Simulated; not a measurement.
Problem. Coulomb parameter of the 5d shell of the gold ion Au2+ in the model configuration [Xe] 4f14 5d8 6s1, as a second difference U = [E(n + 0.5) + E(n - 0.5) - 2 E(n)] / (0.5)^2 with all orbitals relaxed. "Bare": the charge of the atom changes with n. "Screened": the 6s shell takes up the change at fixed total charge, which measures U(5d,5d) + U(6s,6s) - 2 U(5d,6s). Method: Dirac Kohn-Sham, PBE, spin-unpolarised, spherical densities, finite nucleus; open shells are shared between the two j in proportion to 2j + 1; Fermi nuclear charge, rms radius 5.4371 fm; computed with a radial shooting solver on a logarithmic mesh with Libxc functionals. Estimate both.

Solution. U(bare) = 12.966 eV, U(screened by 6s) = 1.363 eV.

Cost: 5 timed runs behind this took 0.18 to 0.22 s of wall time each (median 0.18 s), on one thread (processor not recorded).
